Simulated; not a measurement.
Reactions of `[CH3][Al]([NH2])[SH]`.

Gas-phase electronic energies from the program, PBE0-D4/def2-TZVP geometries. CCSD(T)/CBS adds triple-zeta CCSD(T) − MP2 to the extrapolated MP2 energy (def2 sets, frozen cores). This one scheme is used for every species. Functionals use def2-TZVPP. Elements past krypton have def2 core potentials. For Br, Ge, Hf, In outer-core shells are correlated without core-valence functions, which leaves a few kJ/mol of doubt a bond. Scalar relativity is left out up to krypton. One conformer a species, not always the lowest.

```csv
reaction,CCSD(T)/CBS(def2) (kJ/mol)
`[CH3][Al]([NH2])[SH]` + `N[SiH](N)S` → `[NH2][Al]([SH])[SH]` + `C[SiH](N)N`,-39
`[CH3][Al]([NH2])[SH]` + `FCc1ccccc1` → `[NH2][Al]([SH])[CH2]F` + `Cc1ccccc1`,33
`[CH3][Al]([NH2])[SH]` + `NB(Cl)Br` → `[CH3][Al]([NH2])[Br]` + `NB(S)Cl`,-41
`[CH3][Al]([NH2])[SH]` + `C[N](C)[In]([NH2])[Cl]` → `[CH3][Al]([SH])[Cl]` + `C[N](C)[In]([NH2])[NH2]`,?
`[CH3][Al]([NH2])[SH]` + `[NH2][Al]([OH])[CH]=O` → `[CH3][Al]([NH2])[CH]=O` + `[NH2][Al]([OH])[SH]`,?
`[CH3][Al]([NH2])[SH]` + `F[B](Cl)[GeH3]` → `[NH2][Al]([F])[SH]` + `C[B](Cl)[GeH3]`,-54
`[CH3][Al]([NH2])[SH]` + HCl → `[NH2][Al]([SH])[Cl]` + CH₄,-166
`[CH3][Al]([NH2])[SH]` + `[NH2][Hf]([F])([F])[F]` → `[CH3][Al]([NH2])[NH2]` + `[F][Hf]([F])([F])[SH]`,?
`[CH3][Al]([NH2])[SH]` + `F[SiH2][SiH](Cl)Cl` → `[CH3][Al]([NH2])[SiH2]F` + `S[SiH](Cl)Cl`,52
`[CH3][Al]([NH2])[SH]` + `NCF` → `[NH2][Al]([NH2])[SH]` + `CCF`,-84
```

Fill in the missing values. (Best estimate.)

The calculation gave: `[CH3][Al]([NH2])[SH]` + `C[N](C)[In]([NH2])[Cl]` → `[CH3][Al]([SH])[Cl]` + `C[N](C)[In]([NH2])[NH2]`: +42.0 kJ/mol; `[CH3][Al]([NH2])[SH]` + `[NH2][Al]([OH])[CH]=O` → `[CH3][Al]([NH2])[CH]=O` + `[NH2][Al]([OH])[SH]`: +6.6 kJ/mol; `[CH3][Al]([NH2])[SH]` + `[NH2][Hf]([F])([F])[F]` → `[CH3][Al]([NH2])[NH2]` + `[F][Hf]([F])([F])[SH]`: +5.8 kJ/mol.

Largest T1 diagnostic: 0.016, for `[F][Hf]([F])([F])[SH]`.

Wall times of runs on species here (2 to 16 atoms): PBE0-D4/def2-TZVPP single point (31 runs), 0.2 to 12 s each on 2 to 4 threads, plus one NVIDIA H100 GPU for 3 of the runs; PBE0-D4/def2-TZVP vibrational analysis (27 runs), 1.5 s to 10 min each on 2 to 4 threads, plus one NVIDIA H100 GPU for 2 of the runs. They ran on various AMD EPYC, Arm Neoverse and Intel Xeon processors (where recorded). Some hosts and some GPUs were shared with other jobs. The program was a development build.
